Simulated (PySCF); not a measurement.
Spectra and structures to be paired. Theory: TDDFT CAM-B3LYP/def2-SVPD, vertical, gas phase, core orbitals frozen in the response (PySCF). Geometries: PBE0-D3(BJ)/def2-SVP; one conformer of each isolated species. Triplets are in the Tamm–Dancoff approximation. Atoms past krypton carry core potentials; spin–orbit coupling is left out. Ions are computed without counter-ions or solvent.

A. `NBC1CCCC1`
B. `CN[SiH2][SiH2]O[SiH3]`
C. `CC(C)(C)[CH2][Zr]([Cl])([Cl])[Cl]`
D. `C[n+]1ccsc1`

Lowest singlet levels (six at most, fewer where fewer were computed) with oscillator strengths:

1. 5.71 eV (f 0.084); 6.44 eV (f 0.057); 7.06 eV (f 0.000); 7.64 eV (f 0.322); 7.74 eV (f 0.003); 7.74 eV (f 0.001); T1 3.97 eV
2. 4.14 eV (f 0.000); 4.27 eV (f 0.000); 5.06 eV (f 0.002); 5.09 eV (f 0.000); 6.02 eV (f 0.002); 6.12 eV (f 0.003); T1 3.76 eV
3. 5.56 eV (f 0.003); 6.14 eV (f 0.013); 6.57 eV (f 0.011); 6.71 eV (f 0.039); 6.74 eV (f 0.026); 7.09 eV (f 0.009); T1 5.19 eV
4. 7.14 eV (f 0.000); 7.50 eV (f 0.045); 7.91 eV (f 0.004); 8.21 eV (f 0.279); 8.41 eV (f 0.002); 8.51 eV (f 0.017); T1 6.49 eV

Task: Match each spectrum to its molecule.

Result: 1 = D, 2 = C, 3 = B, 4 = A.
- A: S1 at 7.14 eV, HOMO→LUMO+1 (86%); Löwdin shares by element: HOMO carbon 29% or more, boron 25%, hydrogen 15% or more (atoms not listed hold the other 31%); LUMO boron 50%, hydrogen 24% or more, nitrogen 6% (atoms not listed hold the other 19%); HOMO -9.54 and LUMO 1.06 eV.
- B: S1 at 5.56 eV, HOMO→LUMO (74%), HOMO→LUMO+1 (18%); Löwdin shares by element: HOMO nitrogen 45%, silicon 20% or more, carbon 8% (atoms not listed hold the other 26%); LUMO silicon 51%, oxygen 10% (atoms not listed hold the other 39%); HOMO -8.18 and LUMO 0.59 eV.
- C: S1 at 4.14 eV, HOMO→LUMO (95%); for S1 the Löwdin share of zirconium is 23% in HOMO and 70% in LUMO; HOMO -9.30 and LUMO -1.22 eV.
- D: S1 at 5.71 eV, HOMO→LUMO (95%); Löwdin shares by element: HOMO carbon 75% or more, sulfur 11%; LUMO carbon 44% or more, sulfur 27%, nitrogen 19%; HOMO -14.28 and LUMO -5.47 eV; point group Cs, 1 of its 6 listed states under f = 0.0005.

Time and hardware: 4 timed runs behind this (TDDFT CAM-B3LYP/def2-SVPD; inputs of 12 to 20 atoms) needed 1.7 to 4.7 min of wall time each, on one thread of Arm Neoverse V1 or Intel Xeon Platinum 8259CL (where recorded). Some hosts were shared with other jobs, which can slow a run.
